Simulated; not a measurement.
The mendelevium ion Md2+, 99 electrons, occupied as [Rn] 5f13 (the NIST ground configuration).

Method: Dirac Kohn-Sham, relativistic LDA (MacDonald-Vosko exchange, VWN5 correlation), spin-unpolarised, spherical densities, finite nucleus; open shells fill j = l - 1/2 first; Fermi nuclear charge, rms radius 5.89 fm (estimated from 0.836 A^(1/3) + 0.57 fm); computed with a radial shooting solver on a logarithmic mesh with Libxc functionals.

Energy parts (eV):
total: -971352.28
kinetic: 1252158.71
electron-nucleus: -2567726.66
Hartree: 356640.26
exchange-correlation: -12424.58

Orbitals (lengths in bohr, moments of r in powers of bohr; <r^-3> diverges for s and p1/2):
[
 {"orbital": "1s1/2", "occ.": "2", "eigenvalue (eV)": "-144560.7", "<r^-3>": "-", "<r>": "0.01188", "<1/r>": "145.4"},
 {"orbital": "2s1/2", "occ.": "2", "eigenvalue (eV)": "-28038.67", "<r^-3>": "-", "<r>": "0.04892", "<1/r>": "37.64"},
 {"orbital": "2p1/2", "occ.": "2", "eigenvalue (eV)": "-27173.22", "<r^-3>": "-", "<r>": "0.03901", "<1/r>": "37.68"},
 {"orbital": "2p3/2", "occ.": "4", "eigenvalue (eV)": "-21122.76", "<r^-3>": "49290", "<r>": "0.05047", "<1/r>": "25.33"},
 {"orbital": "3s1/2", "occ.": "2", "eigenvalue (eV)": "-7296.528", "<r^-3>": "-", "<r>": "0.1279", "<1/r>": "13.54"},
 {"orbital": "3p1/2", "occ.": "2", "eigenvalue (eV)": "-6891.120", "<r^-3>": "-", "<r>": "0.1194", "<1/r>": "13.47"},
 {"orbital": "3p3/2", "occ.": "4", "eigenvalue (eV)": "-5461.077", "<r^-3>": "12750", "<r>": "0.1398", "<1/r>": "10.18"},
 {"orbital": "3d3/2", "occ.": "4", "eigenvalue (eV)": "-4825.000", "<r^-3>": "2299", "<r>": "0.1198", "<1/r>": "10.09"},
 {"orbital": "3d5/2", "occ.": "6", "eigenvalue (eV)": "-4550.321", "<r^-3>": "1668", "<r>": "0.1257", "<1/r>": "9.492"},
 {"orbital": "4s1/2", "occ.": "2", "eigenvalue (eV)": "-1963.672", "<r^-3>": "-", "<r>": "0.2756", "<1/r>": "5.815"},
 {"orbital": "4p1/2", "occ.": "2", "eigenvalue (eV)": "-1773.510", "<r^-3>": "-", "<r>": "0.2722", "<1/r>": "5.713"},
 {"orbital": "4p3/2", "occ.": "4", "eigenvalue (eV)": "-1382.970", "<r^-3>": "3544", "<r>": "0.3112", "<1/r>": "4.579"},
 {"orbital": "4d3/2", "occ.": "4", "eigenvalue (eV)": "-1082.854", "<r^-3>": "612.4", "<r>": "0.3043", "<1/r>": "4.413"},
 {"orbital": "4d5/2", "occ.": "6", "eigenvalue (eV)": "-1013.450", "<r^-3>": "430.7", "<r>": "0.3154", "<1/r>": "4.202"},
 {"orbital": "4f5/2", "occ.": "6", "eigenvalue (eV)": "-615.7508", "<r^-3>": "112.6", "<r>": "0.2972", "<1/r>": "3.971"},
 {"orbital": "4f7/2", "occ.": "8", "eigenvalue (eV)": "-596.2628", "<r^-3>": "104.0", "<r>": "0.3025", "<1/r>": "3.891"},
 {"orbital": "5s1/2", "occ.": "2", "eigenvalue (eV)": "-463.2153", "<r^-3>": "-", "<r>": "0.5581", "<1/r>": "2.653"},
 {"orbital": "5p1/2", "occ.": "2", "eigenvalue (eV)": "-383.7158", "<r^-3>": "-", "<r>": "0.5737", "<1/r>": "2.543"},
 {"orbital": "5p3/2", "occ.": "4", "eigenvalue (eV)": "-280.9923", "<r^-3>": "925.1", "<r>": "0.6558", "<1/r>": "2.103"},
 {"orbital": "5d3/2", "occ.": "4", "eigenvalue (eV)": "-164.6323", "<r^-3>": "137.4", "<r>": "0.7148", "<1/r>": "1.886"},
 {"orbital": "5d5/2", "occ.": "6", "eigenvalue (eV)": "-149.4120", "<r^-3>": "94.50", "<r>": "0.7430", "<1/r>": "1.799"},
 {"orbital": "5f5/2", "occ.": "6", "eigenvalue (eV)": "-21.7022", "<r^-3>": "13.20", "<r>": "1.059", "<1/r>": "1.271"},
 {"orbital": "5f7/2", "occ.": "7", "eigenvalue (eV)": "-19.5443", "<r^-3>": "11.68", "<r>": "1.101", "<1/r>": "1.227"},
 {"orbital": "6s1/2", "occ.": "2", "eigenvalue (eV)": "-76.1103", "<r^-3>": "-", "<r>": "1.236", "<1/r>": "1.093"},
 {"orbital": "6p1/2", "occ.": "2", "eigenvalue (eV)": "-52.4358", "<r^-3>": "-", "<r>": "1.377", "<1/r>": "0.9688"},
 {"orbital": "6p3/2", "occ.": "4", "eigenvalue (eV)": "-36.9629", "<r^-3>": "127.2", "<r>": "1.659", "<1/r>": "0.7767"},
 {"orbital": "6d3/2", "occ.": "0", "eigenvalue (eV)": "-13.7417", "<r^-3>": "7.886", "<r>": "2.521", "<1/r>": "0.5003"},
 {"orbital": "6d5/2", "occ.": "0", "eigenvalue (eV)": "-12.9041", "<r^-3>": "5.099", "<r>": "2.659", "<1/r>": "0.4716"},
 {"orbital": "7s1/2", "occ.": "0", "eigenvalue (eV)": "-15.9825", "<r^-3>": "-", "<r>": "3.147", "<1/r>": "0.4002"}
]

The highest occupied level is 5f7/2 at -19.544 eV. For comparison, the ionisation energy in NIST's Atomic Spectra Database is 24.3 eV (semi-empirical). In exact Kohn-Sham theory the highest level is minus the ionisation energy, but local and semilocal functionals leave it too shallow, through self-interaction and a potential that decays too fast; potentials with the right tail come closer.

Beside tabulated values, note that spin-unpolarised runs miss the spin-polarisation part of the exchange energy of open shells.

Run time: the calculation behind this needed 0.2 s on one thread (processor not recorded).
